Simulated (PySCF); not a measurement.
Al(Me)(PH2)2 (CH7AlP2), SMILES [PH2][Al]([PH2])[CH3].

Geometry optimised at PBE-D3(BJ)/def2-SVP. The structure was generated by enumeration; whether it is a known compound was not checked. The values are those of a single conformer.

Method: PBE-D3(BJ)/def2-SVP (PySCF 2.14.0).

Frequencies are harmonic and unscaled.

A small imaginary wavenumber (i) marks a very flat motion, where grid noise or a shallow saddle decides the sign.

Question: Estimate the vibrational spectrum. (Estimate from the structure and the level; the computed values follow.)

Answer: 
```tsv
mode	ν (cm⁻¹)	IR (km/mol)	moving atoms (share of kinetic energy)
1	11i	0.0	H 98 %
2	91	7.2	P 61 %, Al 17 %, H 15 %
3	100	3.7	H 86 %, P 9 %
4	132	1.5	H 67 %, C 16 %, P 11 %
5	133	1.6	H 58 %, C 19 %, P 13 %, Al 9 %
6	140	8.4	Al 53 %, H 29 %, C 10 %, P 8 %
7	319	4.0	P 64 %, C 13 %, Al 12 %, H 10 %
8	438	0.6	H 94 %
9	443	48.1	Al 54 %, P 35 %, H 10 %
10	491	4.9	H 89 %
11	534	1.1	H 95 %
12	587	18.0	H 66 %, C 24 %
13	622	16.0	H 74 %, C 15 %, Al 9 %
14	663	48.3	H 41 %, Al 36 %, C 20 %
15	689	102.1	H 71 %, C 17 %, Al 11 %
16	1038	17.3	H 97 %
17	1050	20.7	H 97 %
18	1157	15.5	H 80 %, C 20 %
19	1370	0.5	H 96 %
20	1373	4.5	H 95 %
21	2310	15.7	H 97 %
22	2312	42.7	H 97 %
23	2332	16.6	H 97 %
24	2334	65.8	H 97 %
25	2961	2.0	H 97 %
26	3052	2.8	H 91 %, C 9 %
27	3072	2.6	H 91 %, C 9 %
```
